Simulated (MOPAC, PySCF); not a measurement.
C3H6Si, SMILES `C#CC[SiH3]`, neutral singlet in the gas phase. 

Cartesian coordinates (Å):
```xyz
10

C      2.3091     0.4465     0.4043
C      1.3057    -0.1323     0.0449
C      0.0688    -0.7673    -0.3606
Si    -1.4277     0.3412     0.0447
H      3.2046     0.9428     0.7153
H      0.0680    -0.9744    -1.4436
H     -0.0639    -1.7354     0.1503
H     -1.4821     0.5903     1.5153
H     -2.6822    -0.3505    -0.3893
H     -1.3003     1.6390    -0.6813
```
Charge 0, spin multiplicity 1.

All levels are single points at this geometry (PBE-D3(BJ)/def2-TZVP); Pople sets use spherical d functions. Orbital energies aren't observables, and empty levels follow the basis.

```
level                          HOMO (eV)  LUMO (eV)  gap (eV)  dipole (D)  vertical IE, Delta-SCF (eV)
-----------------------------  ---------  ---------  --------  ----------  ---------------------------
PBE-D3(BJ)/def2-TZVP in PySCF      -6.28      -0.38      5.91        0.71                         9.48
BP86/6-31G* in PySCF               -6.00       0.04      6.04        0.65                            –
HF/3-21G in PySCF                 -10.00       4.43     14.43        0.58                            –
HF/6-31G* in PySCF                 -9.87       4.03     13.90        0.58                         8.53
HF/STO-3G in PySCF                 -8.05      10.48     18.53        0.73                            –
PM6 in MOPAC                       -9.97       0.25     10.22        1.28                            –
```
